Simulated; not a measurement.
Reactions of Ge₂H₆S (`[GeH3][S][GeH3]`).

Calculated with an electronic-structure code (gas phase, PBE0-D4/def2-TZVP geometries, no zero-point term in ΔE). CCSD(T)/CBS adds triple-zeta CCSD(T) − MP2 to the extrapolated MP2 energy (def2 sets, frozen cores). This one scheme is used for every species, atoms too. Functionals use def2-TZVPP. B3LYP here is the variant with VWN-RPA as its local correlation; programs differ in this. Open shells (•) are unrestricted, without spin–orbit coupling. Spin–orbit coupling would lower the free atoms: a little for S; clearly for Ge. Elements past krypton have def2 core potentials. For Ge, I, Te outer-core shells are correlated without core-valence functions, so the limit isn't a true one: a few kJ/mol of doubt a bond, and 10 to 20 or more in all where bonds break to atoms. Scalar relativity is left out up to krypton. One conformer a species, not always the lowest.

```tsv
reaction	B3LYP-D4 (eV)	CCSD(T)/CBS(def2) (eV)
`[GeH3][S][GeH3]` + `CCN[SiH2]Cl` → `CC[N]([GeH3])[SiH2]Cl` + `[SH][GeH3]`	0.45	0.42
`[GeH3][S][GeH3]` → `[SH][GeH3]` + `[GeH2]`	2.11	2.29
`[GeH3][S][GeH3]` → 2 Ge• + 6 H• + S•	24.53	24.94
`[GeH3][S][GeH3]` + `OC[TeH]` → `OC[Te][GeH3]` + `[SH][GeH3]`	-0.15	-0.14
`[GeH3][S][GeH3]` + CH₃OH → `C[O][GeH3]` + `[SH][GeH3]`	0.28	0.32
`[GeH3][S][GeH3]` + HI → `[GeH3][I]` + `[SH][GeH3]`	-0.34	-0.32
`[GeH3][S][GeH3]` + `CSCN` → `C[S][GeH3]` + `NC[S][GeH3]`	0.18	0.18
`[GeH3][S][GeH3]` + `[GeH3][SiH2][SiH2][SiH2][GeH3]` → `[GeH3][SiH2][SiH2][SiH2][GeH2][GeH3]` + `[SH][GeH3]`	0.07	0.10
`[GeH3][S][GeH3]` + `CC=O` → `O=C[CH2][GeH3]` + `[SH][GeH3]`	0.64	0.63
`[GeH3][S][GeH3]` + `S[SiH2]Cl` → `Cl[SiH2][S][GeH3]` + `[SH][GeH3]`	0.03	0.03
```

Largest T1 diagnostic: 0.014, for `CC=O`.

Wall times of runs on species here (2 to 20 atoms): PBE0-D4/def2-TZVPP single point (20 runs), 0.35 to 5.5 s each on 2 to 4 threads, plus one NVIDIA H100 GPU for 3 of the runs; PBE0-D4/def2-TZVP vibrational analysis (16 runs), 3 s to 3.2 min each on 2 to 4 threads, plus one NVIDIA H100 GPU for one of the runs. They ran on various AMD EPYC, Arm Neoverse and Intel Xeon processors (where recorded). Some hosts and some GPUs were shared, so the times are rough. The program was a development build.
